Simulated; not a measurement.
Starting geometry of a relaxation: Al(Me)Cl (intended: SMILES [CH3][Al][Cl]), torsions set: Cl6-Al1-C2-H3 = 0 deg.

```xyz
6

Al     0.7416    -0.6195     0.9936
C     -0.0425     0.5681    -0.4447
H     -0.9837     0.1710    -0.8395
H      0.6375     0.6719    -1.2953
H     -0.2472     1.5729    -0.0658
Cl    -0.1056    -2.3643     1.6517
```
Charge 0, spin multiplicity 2.

Problem. What does the optimisation end at, by PBE0/def2-TZVP, unrestricted?

Solution. After 7 energy evaluations the energy has fallen by 8.67 kJ/mol and the intended bonds are there. The end point (Cs): first-order saddle, 57i cm⁻¹. The set torsions now read 0°. The lowest imaginary mode moves mainly H4, H5, H3. The symmetry of the start probably held the run here.
Displaced along the imaginary mode, the structure relaxes by a further 0.78 kJ/mol and now the bonds are those of the previous point (now against before: another conformation, Cl–Al–C–H torsions 58/59/180° against 0/120/121°). The end point (Cs): minimum. The set torsions now read 58°.

Final geometry:
```xyz
6

Al     0.4691    -0.3602     1.2451
C     -0.0611     0.5766    -0.3975
H     -1.1297     0.4145    -0.5710
H      0.4850     0.1476    -1.2437
H      0.1336     1.6491    -0.3564
Cl     0.1305    -2.4558     1.2857
```

At the end point <S²> = 0.75. Bonds are judged by distance (1.2 times the sum of covalent radii, 1.32 for bridging hydrogen, 1.5 where pieces are held stiffly; atoms across a flat four-ring of two O, N, S or halogen bridges, and doubly bridged s-block atoms, are not joined).
